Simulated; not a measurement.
Consider the formal exchange of groups at a P–O bond: `P[O][SbH2]` + `C[SiH2]O` → `C[SiH](O)P` + `[OH][SbH2]`.

Calculated with an electronic-structure code (gas phase, PBE0-D4/def2-TZVP geometries, no zero-point term in ΔE). CCSD(T)/CBS adds triple-zeta CCSD(T) − MP2 to the extrapolated MP2 energy (def2 sets, frozen cores). This one scheme is used for every species. DFT in def2-TZVPP. Elements past krypton have def2 core potentials. For Sb outer-core shells are correlated without core-valence functions, which leaves a few kJ/mol of doubt a bond. Each species was taken in one conformer, which may not be the lowest.

```
    level  ΔE (kcal/mol)
r2SCAN-D4          -10.0
   r2SCAN           -9.9
```

Q: What does CCSD(T)/CBS give? (An estimate is asked.)

A: Computed: -8.2 kcal/mol. The listed levels differ from it by -1.8, -1.7 kcal/mol.

Largest T1 diagnostic among the species: 0.015.

In def2-TZVPP, CCSD(T) changes the Hartree–Fock value by −5.8 kcal/mol (the triples alone add −0.7 kcal/mol) and MP2 changes it by −5.6 kcal/mol.

CCSD(T)/CBS has its own doubt, a few kJ/mol and more with outer-core shells, so smaller differences from it don't rank the levels.

Wall-clock times of runs on species here (5 to 11 atoms): PBE0-D4/def2-TZVPP single point (4 runs), 1.1 to 3 s each on 2 to 4 threads; PBE0-D4/def2-TZVP vibrational analysis (3 runs), 27 s to 2.1 min each on 2 threads. They ran on AMD EPYC 7B13 or Arm Neoverse V1 (where recorded). Some hosts were shared, and the program was a development build.
